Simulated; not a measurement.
Fractional charge and spin in the 6s shell of plutonium: the spin-up occupation runs from 0 to 1 and the spin-down occupation from 0 to 1; the fullest corner is Pu2+, [Xe] 4f14 5d10 5f(up 3, down 3) 6p6 6s(up 1, down 1). Method: scalar-relativistic Kohn-Sham, PBE, spin-polarised, spherical densities, finite nucleus; Fermi nuclear charge, rms radius of each element as measured or else 0.836 A^(1/3) + 0.57 fm; computed with a radial shooting solver on a logarithmic mesh with Libxc functionals. Energy (eV) minus the two flat planes that join the four corners (they meet along the diagonal where the two added fractions sum to one electron); zero is where a piecewise linear energy would lie.

\begin{tabular}{lrrr}
down \ up & 0 & 0.5 & 1 \\ \hline
0 & 0.000 & -1.667 & 0.000 \\
0.5 & -1.667 & 0.205 & -1.554 \\
1 & 0.000 & -1.554 & 0.000 \\
\end{tabular}

Corners above the fullest one (they belong to Pu3+ and the next ion): (up 1, down 0) 68.338 eV, (up 0, down 1) 68.338 eV, (up 0, down 0) 150.40 eV. With half an added electron in each spin the energy lies 0.205 eV from the planes, and with half an added electron in spin up alone -1.667 eV. The planes are only a guide here: the flat-plane condition holds for ground states with one frontier orbital, while this shell lies below other occupied shells, so the corners above the fullest one are inner-hole states and not the ground states of those ions.

Cost: 6 timed runs behind this took 0.42 to 5.6 s of wall time each (median 0.44 s), on one thread (processor not recorded).
